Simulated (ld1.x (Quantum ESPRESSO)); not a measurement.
**cadmium: ultrasoft pseudisation with PW91, scalar-relativistic reference atom.**

* Element: cadmium
* Generator: ld1.x (Quantum ESPRESSO) 7.5
* Type: ultrasoft
* Functional: PW91
* Relativity: scalar-relativistic
* Frozen core: [Kr] 4d10
* Valence charge: 2
* Reference configuration: 5s1.5 5p0 (charge +0.5)
* Partial waves: 5s (bound): rcut 1.40, rcutus 1.65 bohr; 5s channel at 1.4 Ry: rcut 1.40, rcutus 1.65 bohr; 5p (bound, empty): rcut 2.50, rcutus 3.30 bohr; 5p channel at 0.9 Ry: rcut 2.50, rcutus 3.30 bohr; 5d channel at 0.05 Ry: rcut 2.95, rcutus 3.55 bohr
* Local potential: all-electron potential smoothed inside 2.80 bohr (lloc = -2)
* Core correction: none
* Augmentation charge: built from norm-conserving waves at rcut, not smoothed further

All-electron outer shells of the reference configuration (PW91, scalar-relativistic, ld1.x):

| shell | level (eV) | outermost node (bohr) | outermost maximum (bohr) |
| --- | --- | --- | --- |
| 5s | -9.31 | 1.06 | 2.29 |
| 5p | -4.17 | 1.19 | 3.02 |

Task: Does the generator finish with these settings?

Result: No. ld1.x (Quantum ESPRESSO) 7.5 stopped with "run_pseudo: Errors in PS-KS equation": the pseudo-atom solver did not find the valence states with the expected number of nodes, which is the usual sign of a ghost state. Before that it printed "Warning: n=1, l=0 expected 0 nodes, found 1".

Time and hardware: the calculation behind this lasted 0.46 s of wall time on one thread (processor not recorded).
